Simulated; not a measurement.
System: propane-2,2-diselenol, C3H8Se2, charge 0, multiplicity 1. SMILES: CC(C)([SeH])[SeH]

Atoms: C1, C2, C3, Se4, Se5, H6, H7, H8, H9, H10, H11, H12, H13. Bonds: C1-C2, C1-H6, C1-H7, C1-H8, C2-C3, C2-Se4, C2-Se5, C3-H9, C3-H10, C3-H11, Se4-H12, Se5-H13.

Optimised bond lengths (Å) and angles (degrees) at several levels: HF/def2-TZVP with the program; SVWN5/def2-TZVP with the program; PBE/def2-TZVP with the program; r2SCAN/def2-TZVP with the program; B3LYP-D3(BJ)/def2-TZVP with the program; PBE0/def2-TZVP with the program; wB97X-V/def2-TZVP with the program.

```json
[
 {"coordinate": "C1-C2", "HF/def2-TZVP": "1.527", "SVWN5/def2-TZVP": "1.504", "PBE/def2-TZVP": "1.526", "r2SCAN/def2-TZVP": "1.521", "B3LYP-D3(BJ)/def2-TZVP": "[?]", "PBE0/def2-TZVP": "1.519", "wB97X-V/def2-TZVP": "1.527"},
 {"coordinate": "C1-H6", "HF/def2-TZVP": "1.083", "SVWN5/def2-TZVP": "1.102", "PBE/def2-TZVP": "1.099", "r2SCAN/def2-TZVP": "1.092", "B3LYP-D3(BJ)/def2-TZVP": "[?]", "PBE0/def2-TZVP": "1.092", "wB97X-V/def2-TZVP": "1.093"},
 {"coordinate": "C1-H7", "HF/def2-TZVP": "1.082", "SVWN5/def2-TZVP": "1.101", "PBE/def2-TZVP": "1.098", "r2SCAN/def2-TZVP": "1.091", "B3LYP-D3(BJ)/def2-TZVP": "[?]", "PBE0/def2-TZVP": "1.091", "wB97X-V/def2-TZVP": "1.093"},
 {"coordinate": "C1-H8", "HF/def2-TZVP": "1.086", "SVWN5/def2-TZVP": "1.106", "PBE/def2-TZVP": "1.103", "r2SCAN/def2-TZVP": "1.096", "B3LYP-D3(BJ)/def2-TZVP": "[?]", "PBE0/def2-TZVP": "1.095", "wB97X-V/def2-TZVP": "1.096"},
 {"coordinate": "C2-Se4", "HF/def2-TZVP": "1.976", "SVWN5/def2-TZVP": "1.964", "PBE/def2-TZVP": "2.001", "r2SCAN/def2-TZVP": "1.989", "B3LYP-D3(BJ)/def2-TZVP": "[?]", "PBE0/def2-TZVP": "1.975", "wB97X-V/def2-TZVP": "1.966"},
 {"coordinate": "Se4-H12", "HF/def2-TZVP": "1.454", "SVWN5/def2-TZVP": "1.479", "PBE/def2-TZVP": "1.481", "r2SCAN/def2-TZVP": "1.468", "B3LYP-D3(BJ)/def2-TZVP": "[?]", "PBE0/def2-TZVP": "1.468", "wB97X-V/def2-TZVP": "1.464"},
 {"coordinate": "C2-C1-H6", "HF/def2-TZVP": "109.8", "SVWN5/def2-TZVP": "109.8", "PBE/def2-TZVP": "109.8", "r2SCAN/def2-TZVP": "109.7", "B3LYP-D3(BJ)/def2-TZVP": "109.8", "PBE0/def2-TZVP": "109.8", "wB97X-V/def2-TZVP": "109.7"},
 {"coordinate": "C2-C1-H7", "HF/def2-TZVP": "111.7", "SVWN5/def2-TZVP": "111.9", "PBE/def2-TZVP": "111.9", "r2SCAN/def2-TZVP": "111.8", "B3LYP-D3(BJ)/def2-TZVP": "111.8", "PBE0/def2-TZVP": "111.8", "wB97X-V/def2-TZVP": "111.6"},
 {"coordinate": "C2-C1-H8", "HF/def2-TZVP": "110.2", "SVWN5/def2-TZVP": "110.2", "PBE/def2-TZVP": "110.2", "r2SCAN/def2-TZVP": "110.0", "B3LYP-D3(BJ)/def2-TZVP": "110.2", "PBE0/def2-TZVP": "110.2", "wB97X-V/def2-TZVP": "110.2"},
 {"coordinate": "H6-C1-H7", "HF/def2-TZVP": "108.3", "SVWN5/def2-TZVP": "108.1", "PBE/def2-TZVP": "108.1", "r2SCAN/def2-TZVP": "108.3", "B3LYP-D3(BJ)/def2-TZVP": "108.2", "PBE0/def2-TZVP": "108.2", "wB97X-V/def2-TZVP": "108.3"},
 {"coordinate": "H6-C1-H8", "HF/def2-TZVP": "108.4", "SVWN5/def2-TZVP": "108.4", "PBE/def2-TZVP": "108.3", "r2SCAN/def2-TZVP": "108.5", "B3LYP-D3(BJ)/def2-TZVP": "108.4", "PBE0/def2-TZVP": "108.4", "wB97X-V/def2-TZVP": "108.5"}
]
```

Q: Some entries are withheld; supply them.

A: 
- C1-C2, B3LYP-D3(BJ)/def2-TZVP: 1.523
- C1-H6, B3LYP-D3(BJ)/def2-TZVP: 1.091
- C1-H7, B3LYP-D3(BJ)/def2-TZVP: 1.089
- C1-H8, B3LYP-D3(BJ)/def2-TZVP: 1.094
- C2-Se4, B3LYP-D3(BJ)/def2-TZVP: 1.996
- Se4-H12, B3LYP-D3(BJ)/def2-TZVP: 1.470
